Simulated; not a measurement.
Calculated with an electronic-structure code (gas phase, PBE0-D4/def2-TZVP geometries, no zero-point term in ΔE). CCSD(T)/CBS adds triple-zeta CCSD(T) − MP2 to the extrapolated MP2 energy (def2 sets, frozen cores). This one scheme is used for every species. Functionals use def2-TZVPP. B3LYP here is the variant with VWN-RPA as its local correlation; programs differ in this. Scalar relativity is left out up to krypton. One conformer a species, not always the lowest.

`[CH3][Zn][CH2]Cl` + H–F → `[CH3][Zn][F]` + `CCl`  (ligand exchange at a Zn–C bond)

| level | ΔE (kcal/mol) |
| --- | --- |
| PBE | -25.8 |
| B3LYP | -28.5 |
| HF/def2-TZVPP | -31.5 |
| CCSD(T)/def2-TZVPP | -24.8 |

Task: What does CCSD(T)/CBS give? (Estimate.)

Result: the program gave: -25.4 kcal/mol. The listed levels differ from it by -0.4, -3.1, -6.1, 0.6 kcal/mol.

Largest T1 diagnostic among the species: 0.016.

The D4 term adds +1.5 kcal/mol with B3LYP and +0.8 kcal/mol with PBE0; it sums over pairs of atoms, weighted by their polarisabilities, and B3LYP, whose exchange is more repulsive, gets the larger term. In def2-TZVPP, CCSD(T) changes the Hartree–Fock value by +6.7 kcal/mol (the triples alone add +1.0 kcal/mol) and MP2 by +7.4 kcal/mol.

Wall times of runs on species here (2 to 9 atoms): PBE0-D4/def2-TZVPP single point (4 runs), 0.15 to 5.5 s each; PBE0-D4/def2-TZVP vibrational analysis (3 runs), 1.2 to 16 s each. They ran on 2 to 4 threads of Arm Neoverse N1 or Intel Xeon 6975P-C (where recorded). Some hosts were shared, and the program was a development build.
